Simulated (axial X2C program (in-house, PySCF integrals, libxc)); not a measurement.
# Testing model relations on LvH⁻

A bond curve at the PBE0 level, two-component, was computed with an in-house relativistic program for diatomic molecules (basis Lv dyall-acv3z [15s17p12d9f1g], H dyall-av3z [7s3p2d] (cores contracted in-house)) for the state Ω = 0 (closed shell). Its fit gives Re = 2.0778 Å, ωe = 1177.3 cm⁻¹, ωexe = 23.6 cm⁻¹ and αe = 1.220e-01 cm⁻¹; the masses are 293.0000 and 1.0078 u. Two-component means X2C with spin–orbit coupling and atomic mean-field Coulomb and Gaunt terms.

**Question.** Find the reduced mass, Be and the force constant.

**Answer.** From the PBE0 values: μ = 1.0043 u. Be = 16.8576/(μ Re²) = 3.888 cm⁻¹. k = 5.8918×10⁻⁷ μ ωe² = 0.82 mdyn/Å.

**Question.** Give B0, the J = 1←0 line in GHz and the most populated J at 300 K (kT = 208.5 cm⁻¹).

**Answer.** B0 = Be − αe/2 = 3.827 cm⁻¹; 2B0 = 229.4 GHz; J(max) ≈ √(kT/2B0) − 1/2 = 4.7, so J = 5.

**Question.** Scale the constants to the deuteride (D 2.0141 u) within the Born–Oppenheimer picture.

**Answer.** ρ = √(μH/μD) = 0.7086; ωe = 834.2, ωexe = 11.8, Be = 1.952 cm⁻¹; the zero-point energy falls by 169 cm⁻¹.

**Question.** Estimate the centrifugal constant by the Kratzer relation.

**Answer.** D = 4Be³/ωe² = 1.70e-04 cm⁻¹.

**Question.** Where do the fundamental and the first overtone lie?

**Answer.** ν(1←0) = ωe − 2ωexe = 1130.1 cm⁻¹; ν(2←0) = 2ωe − 6ωexe = 2213.0 cm⁻¹.

The state is one determinant whose occupation by symmetry is held fixed; it was picked as the lowest of a PBE0 search that is not exhaustive. The highest occupied level of some functionals is positive through self-interaction error; at Hartree–Fock it is bound.

Time and hardware: the run behind this (2 atoms in its input) took 12 s (wall time) on one thread of Arm Neoverse N1. The host was shared with other jobs, which can slow a run.
